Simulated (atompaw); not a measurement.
Building the PAW (atompaw) potential for protactinium (Pa) (LDA (PW92), scalar-relativistic).

protactinium, PAW, made with atompaw 4.2.0.5 (LDA (PW92), scalar-relativistic). Core [Xe] 4f14, reference 5d10 5f2 6s2 6p6 6d1 7s1.5 7p0 (charge +0.5). Waves: 6s (bound): rc 2.80 bohr; 7s (bound): rc 3.00 bohr; 6p (bound): rc 2.55 bohr; 7p (bound, empty): rc 3.00 bohr; 5d (bound): rc 1.30 bohr; 6d (bound): rc 3.00 bohr; 5f (bound): rc 2.15 bohr; 5f channel at 4.15 Ry: rc 3.00 bohr. Local part: ultrasoft scheme with l = 4 at -0.5 Ry, radius 2.20 bohr. Core correction: smooth core density matched at 2.85 bohr. Augmentation charge: besselshape compensation charge, radius 2.70 bohr; PAW radius 3.00 bohr; waves and projectors: custom polynom vanderbiltortho.

Results:

| Item | Value |
| --- | --- |
| Cutoffs needed | 100 Ry and 160 Ry (the cutoffs (Ry, on a coarse ladder) from which the occupation-weighted sum of valence levels, in a spherical-Bessel basis at the reference potential, stays within 10 and 1 mRy of its value at 400 Ry) |
| Ghost test | no extra level below or beside the all-electron valence levels (s, p, d, f tested) (spherical-Bessel basis up to 400 Ry, 20 bohr box) |
| Lowest eigenvalue of the overlap operator | 0.64 (d channel) |
| Overlap eigenvalues printed by atompaw (projector basis) | 0.0589, 0.659, 0.796, 0.83, 27.3, 96.3, 381, 5.69e+03 |
| Share of each valence orbital outside the PAW sphere | 6s 1 %, 7s 77 %, 6p 5 %, 7p 94 %, 5d 0 %, 6d 47 %, 5f 6 % |

Generation and tests took about 12 s on one core of a shared server CPU.
